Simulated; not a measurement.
```yaml
crystal:
  periodic: [false, false, false]
  atoms:
    - {symbol: C, position_ang: [-1.927803, 0.734095, 0.670817]}
    - {symbol: C, position_ang: [-0.552964, 0.197835, 0.408043]}
    - {symbol: C, position_ang: [-0.424069, -1.219552, -0.112469]}
    - {symbol: C, position_ang: [0.983144, -1.308310, -0.709768]}
    - {symbol: C, position_ang: [1.293693, 0.111857, -1.199130]}
    - {symbol: C, position_ang: [0.523123, 1.010268, -0.261302]}
    - {symbol: C, position_ang: [0.610292, 0.707170, 1.207334]}
    - {symbol: H, position_ang: [-2.420175, 0.184681, 1.479352]}
    - {symbol: H, position_ang: [-1.893571, 1.787076, 0.960473]}
    - {symbol: H, position_ang: [-2.559002, 0.650609, -0.219601]}
    - {symbol: H, position_ang: [-0.601026, -1.975991, 0.658565]}
    - {symbol: H, position_ang: [-1.179931, -1.371468, -0.892037]}
    - {symbol: H, position_ang: [1.700279, -1.605465, 0.059135]}
    - {symbol: H, position_ang: [1.055357, -2.051068, -1.506295]}
    - {symbol: H, position_ang: [2.367766, 0.319013, -1.216335]}
    - {symbol: H, position_ang: [0.920315, 0.254025, -2.218859]}
    - {symbol: H, position_ang: [0.329752, 2.035420, -0.557308]}
    - {symbol: H, position_ang: [1.366610, 0.014752, 1.560458]}
    - {symbol: H, position_ang: [0.408220, 1.525054, 1.888907]}
basis:
  gaussian: {orbitals: "6-311G**"}
magnetization: {spin_polarized: true, initial_magnetization: 0}
hamiltonian: {xc: {name: wPBEh}}
```

```sh
$ dft run in.yaml --threads 2 --pin off --events-out ev --progress --plain --max-ram 32768MiB --backend cpu
```

**Question.** How does the program answer? (Best estimate.)

**Answer.** Computed: The input was rejected before any iteration.
```
Error: <dir> can't be read: No such file or directory (os error 2)
```
